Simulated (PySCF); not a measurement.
A GIAO shielding run with PySCF 2.14.0 with density-fitted response routines (density fitting, non-relativistic, gas phase) on SMILES [H]/N=C/[C@H](C)N[SiH2]S, C₃H₁₀N₂SSi:

```
$ OMP_NUM_THREADS=1 python probes_run.py task.json out

{"job": {"kind": "nmr", "xc": "PBE0", "basis": "pcSseg-1"}, "charge": 0, "multiplicity": 1}
C     -0.426601    -1.935077     0.199090
C     -0.278303    -0.507420    -0.342540
C     -1.633377     0.031529    -0.703571
N     -2.086513     1.047928    -0.127295
N      0.414273     0.324068     0.614627
Si     1.406175     1.650736     0.166273
S      2.754713     0.866240    -1.324679
H     -0.904531    -2.575680    -0.537616
H     -1.027073    -1.929626     1.106350
H      0.554673    -2.338398     0.433096
H      0.323746    -0.542862    -1.259520
H     -2.155524    -0.549260    -1.476893
H     -3.013037     1.349568    -0.419147
H     -0.169693     0.471835     1.425902
H      0.849741     2.811727    -0.515002
H      2.169743     1.969327     1.364145
H      3.214592    -0.132608    -0.587877
```

Hardware: 1 thread of an Arm Neoverse N1, shared host. The job also computes population analyses, field gradients.

Task: How large is the calculation?

Result: 72 electrons, 183 basis functions and 987 auxiliary functions.

Task: How long does it take, and how much memory does it need?

Result: 67 s of wall time, with 14 SCF cycles and 5 response iterations; peak memory 0.83 GiB. Times on a shared host scatter by some tens of per cent.
